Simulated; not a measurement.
Question: All-electron atom: a nucleus of charge 86.5 with 86 electrons in [Rn]. Calculated with a radial shooting solver on a logarithmic mesh with Libxc functionals: Dirac Kohn-Sham, PBE, spin-unpolarised, spherical densities, finite nucleus; Fermi nuclear charge, rms radius 5.6915 fm. Some entries of the table are withheld. Estimate them.

| orbital | occ. | eigenvalue (hartree) | <r> (bohr) | <1/r> (bohr^-1) |
|---|---|---|---|---|
| 1s1/2 | 2 | (1) | 0.01493 | 110.2 |
| 2s1/2 | 2 | -668.3478 | 0.06201 | 27.53 |
| 2p1/2 | 2 | -643.5529 | 0.05057 | 27.49 |
| 2p3/2 | 4 | -539.6028 | 0.06006 | 21.22 |
| 3s1/2 | 2 | -164.4251 | 0.1612 | 10.07 |
| 3p1/2 | 2 | (2) | 0.1519 | 9.984 |
| 3p3/2 | 4 | (3) | 0.1691 | 8.336 |
| 3d3/2 | 4 | -111.0211 | 0.1464 | (4) |
| 3d5/2 | 6 | -106.1017 | 0.1515 | (5) |
| 4s1/2 | 2 | -39.54574 | 0.3533 | 4.298 |
| 4p1/2 | 2 | (6) | 0.3529 | 4.190 |
| 4p3/2 | 4 | (7) | 0.3882 | 3.622 |
| 4d3/2 | 4 | -20.42428 | 0.3887 | 3.433 |
| 4d5/2 | 6 | -19.31855 | 0.3996 | 3.310 |
| 4f5/2 | 6 | (8) | 0.3993 | 3.009 |
| 4f7/2 | 8 | (9) | 0.4051 | 2.962 |
| 5s1/2 | 2 | -7.82128 | 0.7603 | 1.847 |
| 5p1/2 | 2 | -5.98625 | 0.8003 | 1.731 |
| 5p3/2 | 4 | -4.73014 | 0.8836 | 1.523 |
| 5d3/2 | 4 | -2.08597 | 1.037 | 1.274 |
| 5d5/2 | 6 | -1.91379 | 1.071 | 1.228 |
| 6s1/2 | 2 | -1.00519 | 1.816 | 0.7201 |
| 6p1/2 | 2 | -0.56371 | 2.133 | 0.6067 |
| 6p3/2 | 4 | -0.41423 | 2.445 | 0.5216 |

Answer: 
(1) 1s1/2 eigenvalue (hartree): -3664.773
(2) 3p1/2 eigenvalue (hartree): -153.0845
(3) 3p3/2 eigenvalue (hartree): -129.5361
(4) 3d3/2 <1/r> (bohr^-1): 8.238
(5) 3d5/2 <1/r> (bohr^-1): 7.885
(6) 4p1/2 eigenvalue (hartree): -34.52016
(7) 4p3/2 eigenvalue (hartree): -28.58238
(8) 4f5/2 eigenvalue (hartree): -8.66249
(9) 4f7/2 eigenvalue (hartree): -8.39328

Cost: the calculation behind this took 0.17 s on one thread (processor not recorded).
